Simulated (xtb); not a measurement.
Al₂Cl₂F₄, charge -1, doublet, geometry from GFN2-xTB of the parent state (such geometries of metal compounds can be far from the true shape) (a state made from the parent by changing its charge; the spin is typed, not shown lowest); GFN0-xTB (xtb 6.7.1).

Here is a job for xtb.
```
$ xtb mol.xyz --gfn 0 --chrg -1 --uhf 1 --json

# file mol.xyz
8

Al     1.45964656    -0.00886966     0.00954025
Al    -1.45964656     0.00886966    -0.00954025
Cl     0.00973733     1.60173173    -0.00065421
F      2.23181311    -0.01297337     1.45524415
F      2.25063673    -0.01426459    -1.42594686
Cl    -0.00973733    -1.60173173     0.00065421
F     -2.25063673     0.01426459     1.42594686
F     -2.23181311     0.01297337    -1.45524415
```

Problem. Predict the main parts of the log of this xtb run.

Solution. 
```
   ID    Z sym.   atoms
    1   13 Al     1, 2
    2   17 Cl     3, 6
    3    9 F      4, 5, 7, 8

           -------------------------------------------------
          |                Calculation Setup                |
           -------------------------------------------------

           -------------------------------------------------
          |                 G F N 0 - x T B                 |
           -------------------------------------------------

          ...................................................
          :                      SETUP                      :
          :.................................................:
          :  # basis functions                  56          :
          :  # atomic orbitals                  52          :
          :  # shells                           20          :
          :  # electrons                        49          :
          :  electronic temp.          300.0000000     K    :
          :  accuracy                    1.0000000          :
          :  -> integral cutoff          0.2500000E+02      :
          :  -> integral neglect         0.1000000E-07      :
          ...................................................

         :::::::::::::::::::::::::::::::::::::::::::::::::::::
         ::                     SUMMARY                     ::
         :::::::::::::::::::::::::::::::::::::::::::::::::::::
         :: total energy             -28.279928220646 Eh    ::
         :: gradient norm              0.088403062759 Eh/a0 ::
         :: HOMO-LUMO gap              0.469249548788 eV    ::
         ::.................................................::
         :: H0 energy                -27.005696483149 Eh    ::
         :: repulsion energy           0.092287710156 Eh    ::
         :: electrostat energy        -1.363274562290 Eh    ::
         :: -> Gsolv                   0.000000000000 Eh    ::
         ::    -> Gsasa                0.000000000000 Eh    ::
         ::    -> Gshift               0.000000000000 Eh    ::
         :: dispersion energy         -0.003244885363 Eh    ::
         :: short-range corr.          0.000000000000 Eh    ::
         :: add. restraining           0.000000000000 Eh    ::
         :: total charge              -1.000000000000 e     ::
         :::::::::::::::::::::::::::::::::::::::::::::::::::::

           -------------------------------------------------
          |                Property Printout                |
           -------------------------------------------------

    * Orbital Energies and Occupations

         #    Occupation            Energy/Eh            Energy/eV
      -------------------------------------------------------------
         1        2.0000           -0.9899900             -26.9390
       ...           ...                  ...                  ...
        13        2.0000           -0.4485272             -12.2050
        14        2.0000           -0.4467527             -12.1568
        15        2.0000           -0.4436302             -12.0718
        16        2.0000           -0.4420972             -12.0301
        17        2.0000           -0.4416510             -12.0179
        18        2.0000           -0.4407941             -11.9946
        19        2.0000           -0.4407796             -11.9942
        20        2.0000           -0.4407787             -11.9942
        21        2.0000           -0.4405528             -11.9881
        22        2.0000           -0.4405288             -11.9874
        23        2.0000           -0.4404793             -11.9861
        24        2.0000           -0.4388352             -11.9413
        25        0.9999           -0.1520868              -4.1385 (HOMO)
        26        0.0001           -0.1348422              -3.6692 (LUMO)
        27                         -0.1209377              -3.2909
        28                         -0.1145900              -3.1182
        29                         -0.1098299              -2.9886
        30                         -0.0834646              -2.2712
        31                         -0.0791857              -2.1548
        32                         -0.0678960              -1.8475
        33                         -0.0660656              -1.7977
        34                         -0.0640466              -1.7428
        35                         -0.0637637              -1.7351
        36                         -0.0632415              -1.7209
       ...                                ...                  ...
        52                          2.8052715              76.3353
      -------------------------------------------------------------
                  HL-Gap            0.0172446 Eh            0.4692 eV
             Fermi-level            0.0000000 Eh            0.0000 eV

     #   Z          covCN         q      C6AA      α(0)
     1  13 Al       3.492     0.344   138.172    22.890
     2  13 Al       3.492     0.344   138.172    22.890
     3  17 Cl       1.542    -0.251   105.068    15.669
     4   9 F        0.672    -0.297    12.351     4.050
     5   9 F        0.672    -0.297    12.351     4.050
     6  17 Cl       1.542    -0.251   105.068    15.669
     7   9 F        0.672    -0.297    12.351     4.050
     8   9 F        0.672    -0.297    12.351     4.050

 Mol. C6AA /au·bohr⁶  :       3235.428960
 Mol. C8AA /au·bohr⁸  :     171094.216251
 Mol. α(0) /au        :         93.319291

Wiberg/Mayer (AO) data.
largest (>0.10) Wiberg bond orders for each atom

 ---------------------------------------------------------------------------
     #   Z sym  total        # sym  WBO       # sym  WBO       # sym  WBO
 ---------------------------------------------------------------------------
     1  13 Al   3.168 --     4 F    0.809     5 F    0.809     3 Cl   0.608
                             6 Cl   0.608     2 Al   0.331
     2  13 Al   3.168 --     8 F    0.809     7 F    0.809     6 Cl   0.608
                             3 Cl   0.608     1 Al   0.331
     3  17 Cl   1.306 --     1 Al   0.608     2 Al   0.608
     4   9 F    0.845 --     1 Al   0.809
     5   9 F    0.845 --     1 Al   0.809
     6  17 Cl   1.306 --     2 Al   0.608     1 Al   0.608
     7   9 F    0.845 --     2 Al   0.809
     8   9 F    0.845 --     2 Al   0.809
 ---------------------------------------------------------------------------

Topologies differ in total number of bonds
Writing topology from bond orders to xtbtopo.mol

 dipole moment from electron density (au)
     X       Y       Z
  -0.0000  -0.0000   0.0000  total (Debye):    0.000

           -------------------------------------------------
          | TOTAL ENERGY              -28.279928220646 Eh   |
          | GRADIENT NORM               0.088403062759 Eh/α |
          | HOMO-LUMO GAP               0.469249548788 eV   |
           -------------------------------------------------

normal termination of xtb
```
